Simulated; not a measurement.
Results of a calculation; reference values are marked as such.
Neutral berkelium inside a hard spherical wall (all orbitals vanish at R), configuration held at [Rn] 5f9 7s2 and not refilled when levels cross. Level of theory: scalar-relativistic Kohn-Sham, LDA (Slater exchange, VWN5 correlation), spin-unpolarised, spherical densities, point nucleus (a radial shooting solver on a logarithmic mesh with Libxc functionals). Eigenvalues in eV, with the zero of energy where the potential of the charges vanishes at infinity; a dash marks a level that is unbound or too diffuse for the functional's potential to be trusted. A positive occupied level is held by the wall or, in an anion where self-interaction has pushed it up, behind a barrier. The pressure on the wall is -dE/dV.

R (bohr)	E (hartree)	kinetic (hartree)	e(6s)	e(6p)	e(7s)	e(5f)	e(6d, empty)	e(7p, empty)	pressure (GPa)
free	-32061.8493	38714.481	-54.727	-23.934	-4.136	-3.740	-1.077	-0.950	0
12	-32061.8491	38714.484	-54.707	-23.914	-4.120	-3.721	-1.046	-0.830	0.00364
10	-32061.8476	38714.499	-54.617	-23.824	-4.042	-3.632	-0.939	-0.555	0.0411
7	-32061.8146	38714.721	-53.718	-22.950	-3.077	-2.746	0.065	1.609	1.64
4	-32060.9708	38718.588	-47.086	-16.797	9.985	4.126	8.905	23.335	167
3.5	-32060.0961	38722.450	-43.010	-12.832	20.475	8.634	14.956	38.617	492
3	-32058.0009	38731.336	-35.633	-4.998	41.902	17.057	26.715	67.571	1680
2.5	-32052.3564	38753.581	-20.859	12.490	89.561	33.757	52.251	127.44	6880

Time and hardware: 8 timed runs behind this took 0.24 to 0.29 s of wall time each (median 0.26 s), on one thread (processor not recorded).
